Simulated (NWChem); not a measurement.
```
                SMILES    formula       geometry optimised at
-  -------------------  ---------  --------------------------
A                 BrCF     CH2BrF  B3LYP/6-31G* (spherical d)
B        [SH][GaH][SH]     GaH3S2               PBE0/def2-SVP
C  O[Si@@H](Cl)[SiH2]F  Si2H4OClF         PBE-D3(BJ)/def2-SVP
D           COc1ccccc1      C7H8O               PBE0/def2-SVP
```

### Question
Rank by dipole moment, lowest first, as NWChem gives it at PBE0/6-31G*. Flexible species stand in one conformer each, which need not be the lowest.

### Answer
D (1.31 D), C (1.58 D), A (1.95 D), B (2.59 D)
